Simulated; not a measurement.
Relaxation of Ti(OH)4 (ligands placed rigidly round Ti1: square planar). Method: PBE/def2-TZVP, unrestricted.

Input:
```yaml
crystal:
  periodic: [false, false, false]
  atoms:
    - { symbol: Ti, position_ang: [0.0069, 0.019, 0.0073] }
    - { symbol: O, position_ang: [1.7302, 0.019, 0.0073] }
    - { symbol: H, position_ang: [2.4972, 0.3718, 0.4613] }
    - { symbol: O, position_ang: [0.0069, 1.7461, 0.0073] }
    - { symbol: H, position_ang: [-0.2924, 2.3605, -0.6696] }
    - { symbol: O, position_ang: [-1.7345, 0.019, 0.0073] }
    - { symbol: H, position_ang: [-2.2723, -0.5045, -0.5954] }
    - { symbol: O, position_ang: [0.0069, -1.7212, 0.0073] }
    - { symbol: H, position_ang: [0.0508, -2.3096, 0.7675] }
basis:
  gaussian: { orbitals: def2-TZVP }
hamiltonian:
  xc: pbe
magnetization:
  spin_polarized: true
  initial_magnetization: 2
relax:
  f_tol: 0.004
  max_steps: 150
  escape_saddle: false
```

Output:

```
[...]
integrals: 0.12 GiB planned
1193 factors; their error is unknown
mean field: 0.94 GiB planned
mean field -31360.39551677 eV, -1152.4732784019 hartree, gradient 7.9e-5 eV, S^2 2.005449; 0 other end points of the search recorded, 0 dependent functions left out
the calculation of the forces begins
reference -31360.39558580 eV, -1152.4732809387 hartree; 30, 28 occupied and 163, 165 virtual orbitals, 1193 factors
relax step  17: F+E_penalty+E_count = -31360.39551677 eV  Δ(F+E_penalty+E_count) = -2.320e-3 eV  max|allowed force component| = 1.604e-1 eV/Å  Δτ_max = 0.0452 Å  (40 SCF iters, accepted)
these checks for a lower state are left out or cut short: starts, cluster_reference, orbital_swaps, neighbouring_geometries, increment
integrals: 0.12 GiB planned
1193 factors; their error is unknown
mean field: 0.94 GiB planned
mean field -31360.39924563 eV, -1152.4734154349 hartree, gradient 8.0e-5 eV, S^2 2.005458; 0 other end points of the search recorded, 0 dependent functions left out
the calculation of the forces begins
reference -31360.39931453 eV, -1152.4734179669 hartree; 30, 28 occupied and 163, 165 virtual orbitals, 1193 factors
relax step  18: F+E_penalty+E_count = -31360.39924563 eV  Δ(F+E_penalty+E_count) = -3.729e-3 eV  max|allowed force component| = 2.947e-1 eV/Å  Δτ_max = 0.0853 Å  (40 SCF iters, accepted)
these checks for a lower state are left out or cut short: starts, cluster_reference, orbital_swaps, neighbouring_geometries, increment
integrals: 0.12 GiB planned
1193 factors; their error is unknown
mean field: 0.94 GiB planned
mean field evaluation 224: about -31360.4062 eV, gradient 8.3e-5 eV
mean field -31360.40624527 eV, -1152.4736726667 hartree, gradient 1.1e-5 eV, S^2 2.005513; 0 other end points of the search recorded, 0 dependent functions left out
the calculation of the forces begins
reference -31360.40631406 eV, -1152.4736751950 hartree; 30, 28 occupied and 163, 165 virtual orbitals, 1193 factors
relax step  19: F+E_penalty+E_count = -31360.40624527 eV  Δ(F+E_penalty+E_count) = -7.000e-3 eV  max|allowed force component| = 5.742e-2 eV/Å  Δτ_max = 0.1546 Å  (41 SCF iters, accepted)
these checks for a lower state are left out or cut short: starts, cluster_reference, orbital_swaps, neighbouring_geometries, increment
integrals: 0.12 GiB planned
1193 factors; their error is unknown
mean field: 0.94 GiB planned
mean field -31360.40595882 eV, -1152.4736621402 hartree, gradient 3.4e-5 eV, S^2 2.005487; 0 other end points of the search recorded, 0 dependent functions left out
the calculation of the forces begins
reference -31360.40602735 eV, -1152.4736646585 hartree; 30, 28 occupied and 163, 165 virtual orbitals, 1193 factors
relax step  20: F+E_penalty+E_count = -31360.40595882 eV  Δ(F+E_penalty+E_count) = +2.864e-4 eV  max|allowed force component| = 9.562e-2 eV/Å  Δτ_max = 0.0175 Å  (43 SCF iters, rejected (line search))
these checks for a lower state are left out or cut short: starts, cluster_reference, orbital_swaps, neighbouring_geometries, increment
integrals: 0.12 GiB planned
1193 factors; their error is unknown
mean field: 0.94 GiB planned
mean field -31360.40692742 eV, -1152.4736977355 hartree, gradient 1.4e-5 eV, S^2 2.005490; 0 other end points of the search recorded, 0 dependent functions left out
the calculation of the forces begins
reference -31360.40699630 eV, -1152.4737002667 hartree; 30, 28 occupied and 163, 165 virtual orbitals, 1193 factors
relax step  21: F+E_penalty+E_count = -31360.40692742 eV  Δ(F+E_penalty+E_count) = -6.822e-4 eV  max|allowed force component| = 2.276e-2 eV/Å  Δτ_max = 0.0085 Å  (41 SCF iters, accepted)
these checks for a lower state are left out or cut short: starts, cluster_reference, orbital_swaps, neighbouring_geometries, increment
integrals: 0.12 GiB planned
1193 factors; their error is unknown
mean field: 0.94 GiB planned
mean field -31360.40673323 eV, -1152.4736905991 hartree, gradient 1.4e-5 eV, S^2 2.005492; 0 other end points of the search recorded, 0 dependent functions left out
the calculation of the forces begins
reference -31360.40680199 eV, -1152.4736931259 hartree; 30, 28 occupied and 163, 165 virtual orbitals, 1193 factors
relax step  22: F+E_penalty+E_count = -31360.40673323 eV  Δ(F+E_penalty+E_count) = +1.942e-4 eV  max|allowed force component| = 1.349e-1 eV/Å  Δτ_max = 0.0156 Å  (38 SCF iters, rejected (line search))
these checks for a lower state are left out or cut short: starts, cluster_reference, orbital_swaps, neighbouring_geometries, increment
integrals: 0.12 GiB planned
1193 factors; their error is unknown
mean field: 0.94 GiB planned
mean field evaluation 256: about -31360.4071 eV, gradient 4.4e-3 eV
mean field -31360.40710448 eV, -1152.4737042421 hartree, gradient 1.4e-5 eV, S^2 2.005486; 0 other end points of the search recorded, 0 dependent functions left out
the calculation of the forces begins
reference -31360.40717336 eV, -1152.4737067736 hartree; 30, 28 occupied and 163, 165 virtual orbitals, 1193 factors
relax step  23: F+E_penalty+E_count = -31360.40710448 eV  Δ(F+E_penalty+E_count) = -1.771e-4 eV  max|allowed force component| = 5.964e-3 eV/Å  Δτ_max = 0.0075 Å  (41 SCF iters, accepted)
these checks for a lower state are left out or cut short: starts, cluster_reference, orbital_swaps, neighbouring_geometries, increment
integrals: 0.12 GiB planned
1193 factors; their error is unknown
mean field: 0.94 GiB planned
mean field -31360.40716315 eV, -1152.4737063984 hartree, gradient 1.2e-5 eV, S^2 2.005490; 0 other end points of the search recorded, 0 dependent functions left out
the calculation of the forces begins
reference -31360.40723198 eV, -1152.4737089277 hartree; 30, 28 occupied and 163, 165 virtual orbitals, 1193 factors
relax step  24: F+E_penalty+E_count = -31360.40716315 eV  Δ(F+E_penalty+E_count) = -5.868e-5 eV  max|allowed force component| = 1.637e-2 eV/Å  Δτ_max = 0.0116 Å  (40 SCF iters, accepted)
these checks for a lower state are left out or cut short: starts, cluster_reference, orbital_swaps, neighbouring_geometries, increment
integrals: 0.12 GiB planned
1193 factors; their error is unknown
mean field: 0.94 GiB planned
mean field -31360.40719824 eV, -1152.4737076878 hartree, gradient 1.7e-5 eV, S^2 2.005491; 0 other end points of the search recorded, 0 dependent functions left out
the calculation of the forces begins
reference -31360.40726713 eV, -1152.4737102194 hartree; 30, 28 occupied and 163, 165 virtual orbitals, 1193 factors
relax step  25: F+E_penalty+E_count = -31360.40719824 eV  Δ(F+E_penalty+E_count) = -3.509e-5 eV  max|allowed force component| = 3.206e-3 eV/Å  Δτ_max = 0.0076 Å  (40 SCF iters, accepted)
these checks for a lower state are left out or cut short: starts, cluster_reference, orbital_swaps, neighbouring_geometries, increment
integrals: 0.12 GiB planned
1193 factors; their error is unknown
mean field: 0.94 GiB planned
mean field -31360.40720642 eV, -1152.4737079885 hartree, gradient 1.2e-5 eV, S^2 2.005492; 0 other end points of the search recorded, 0 dependent functions left out
the calculation of the forces begins
reference -31360.40727533 eV, -1152.4737105208 hartree; 30, 28 occupied and 163, 165 virtual orbitals, 1193 factors
relax step  26: F+E_penalty+E_count = -31360.40720642 eV  Δ(F+E_penalty+E_count) = -8.182e-6 eV  max|allowed force component| = 2.484e-3 eV/Å  Δτ_max = 0.0029 Å  (33 SCF iters, accepted)
integrals: 0.12 GiB planned
1193 factors; their error is unknown
mean field: 0.94 GiB planned
mean field evaluation 288: about -31360.4129 eV, gradient 1.5e0 eV
mean field evaluation 320: about -31360.0780 eV, gradient 1.9e0 eV
mean field -31360.40720642 eV, -1152.4737079885 hartree, gradient 1.5e-5 eV, S^2 2.005492; 5 other end points of the search recorded, 0 dependent functions left out
the calculation of the forces begins
reference -31360.40727533 eV, -1152.4737105208 hartree; 30, 28 occupied and 163, 165 virtual orbitals, 1193 factors
Total energy: -31360.40727533 eV, -1152.4737105208 hartree
Atom 0 at     0.280591     0.354224     0.018798 Å, force     0.001282     0.002484    -0.000796 eV/Å
Atom 1 at     2.095274     0.236082    -0.130487 Å, force     0.000919    -0.001097     0.000556 eV/Å
Atom 2 at     2.727776    -0.437025    -0.419332 Å, force    -0.000434     0.000822     0.000110 eV/Å
Atom 3 at    -0.258124     2.081774     0.252900 Å, force    -0.001558     0.000102    -0.000106 eV/Å
Atom 4 at    -1.072319     2.525361     0.530190 Å, force     0.000936     0.000111    -0.000258 eV/Å
Atom 5 at    -1.347164    -0.491753    -0.847870 Å, force     0.000307    -0.001005     0.000695 eV/Å
Atom 6 at    -1.203389    -1.247238    -1.447971 Å, force    -0.000824     0.000412    -0.000256 eV/Å
Atom 7 at    -0.212537    -1.475140     0.743703 Å, force    -0.000980    -0.001812    -0.000014 eV/Å
Atom 8 at    -1.010406    -1.546183     1.300371 Å, force     0.000354    -0.000016     0.000070 eV/Å
Dipole moment:    -0.339564    -0.428792    -0.022311 e Å
```

Vibrations at the relaxed geometry, end of the output:

```
Atom 0 at     0.280591     0.354224     0.018798 Å, force     0.001370     0.002564    -0.000798 eV/Å
Atom 1 at     2.095274     0.236082    -0.130487 Å, force     0.000920    -0.001097     0.000564 eV/Å
Atom 2 at     2.727776    -0.437025    -0.419332 Å, force    -0.000453     0.000824     0.000104 eV/Å
Atom 3 at    -0.258124     2.081774     0.252900 Å, force    -0.001601     0.000084    -0.000137 eV/Å
Atom 4 at    -1.072319     2.525361     0.530190 Å, force     0.000941     0.000093    -0.000252 eV/Å
Atom 5 at    -1.347165    -0.491753    -0.847870 Å, force     0.000412    -0.001022     0.000804 eV/Å
Atom 6 at    -1.203389    -1.247238    -1.447971 Å, force    -0.000880     0.000394    -0.000307 eV/Å
Atom 7 at    -0.212537    -1.475140     0.743703 Å, force    -0.001042    -0.001817    -0.000044 eV/Å
Atom 8 at    -1.010406    -1.546183     1.300371 Å, force     0.000334    -0.000021     0.000067 eV/Å
Dipole moment:    -0.339564    -0.428793    -0.022311 e Å
Vibrations: 68.38 121.66 135.11 185.29 263.44 278.74 309.69 312.53 385.53 392.13 396.37 498.05 517.15 563.75 617.00 690.15 746.66 3697.21 3702.40 3784.86 3787.66 cm⁻¹, zero-point energy 1.329963 eV
```

Outcome: the intended bonds are there, in a shape that is four-coordinate with largest angles of 137° and 137°; minimum. The multiplicity was held at 3, so this is an excited state (oxygen-to-titanium charge transfer): the ground state of d⁰ Ti(OH)4 is a closed-shell singlet, which was not run here. Another start of this set ends 5.42 kJ/mol lower at this level (four-coordinate with largest angles of 121° and 119°; that end against this one: sorted bond angles differing by up to 18°; H–O–Ti–O torsions 0/3/42/43/68/69° against 9/26/41°; C1). <S²> = 2.01. Bonds are judged by distance (1.2 times the sum of covalent radii, 1.32 for bridging hydrogen, 1.5 where pieces are held stiffly; atoms across a flat four-ring of two O, N, S or halogen bridges, and doubly bridged s-block atoms, are not joined).
